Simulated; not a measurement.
# A rate constant, worked out

An elementary step of SiN$_{2}$H$_{6}$O, singlet (SiN₂H₆O ([NH2][SiH]([NH2])[OH]) → SiN₂H₄O ([NH2][Si]([NH2])[O]) + H₂; Si–H, O–H broken or loosened, H–H formed or tightened). The start structure is the reactant molecule, and the electronic barrier above it is 2.456 eV by CCSD(T) at an estimated basis limit (MP2 extrapolated from triple and quadruple zeta, plus CCSD(T) − MP2 in triple zeta). Basis: def2-TZVPP and def2-QZVPP; cores frozen in the correlated methods. Extrapolation: Hartree–Fock as exp(−7.88 √X), correlation as X^−2.97. Harmonic wavenumbers at PBE0-D4/def2-TZVP, in cm⁻¹:

Start: 183, 260, 271, 288, 320, 361, 374, 429, 731, 756, 807, 830, 862, 908, 968, 979, 1571, 1576, 2174, 3613, 3632, 3714, 3733, 3934.

Saddle: 1218i, 138, 267, 267, 310, 315, 408, 439, 459, 734, 736, 808, 847, 975, 1145, 1201, 1567, 1584, 1824, 2040, 3630, 3633, 3731, 3733.

Question: Work out the transition-state-theory rate constant at 500 K from these numbers alone (harmonic vibrations; rotation, path degeneracy and anharmonicity left out), and the Wigner tunnelling factor. Use 1 cm⁻¹ = 1.2398 × 10⁻⁴ eV and k_B = 8.617 × 10⁻⁵ eV/K.

Answer: Zero-point energies, half the sums: start 33274/2 cm⁻¹ = 2.0627 eV; saddle, real modes only, 30791/2 cm⁻¹ = 1.9088 eV.
Barrier with zero-point energy: 2.456 + 1.9088 − 2.0627 = 2.3021 eV.
k_BT = 0.04309 eV, so the barrier is 53.43 k_BT.
Vibrational partition functions from the zero-point level, ln q = −Σ ln(1 − exp(−hν/k_BT)): start 5.189, saddle 5.033.
k = (k_BT/h) exp(ln q‡ − ln q) exp(−E0/k_BT), with log₁₀(k_BT/h in s⁻¹) = 13.02: log₁₀ k = 13.02 + (-0.156 − 53.43)/2.3026 = -10.25, so k ≈ 6 × 10^(-11) s⁻¹.
Wigner factor: 1 + (hν‡/k_BT)²/24 = 1 + (3.50)²/24 = 1.51. A change of 1 kcal/mol (0.043 eV) in the barrier would change k by a factor of 2.7 at this temperature.

T1 diagnostic: at most 0.015.

Labels in which every atom is bracketed show which atoms are joined, not bond orders.

For scale, one of the runs: CCSD(T)/def2-TZVPP, 219 basis functions, launched by `dft run in.yaml --threads 4 --pin off --events-out ev --progress --plain --max-ram 9574MiB`. The run took 54 s on 4 CPU threads of an Arm Neoverse V1 (shared host), with 3.4 GiB of host memory at its peak.
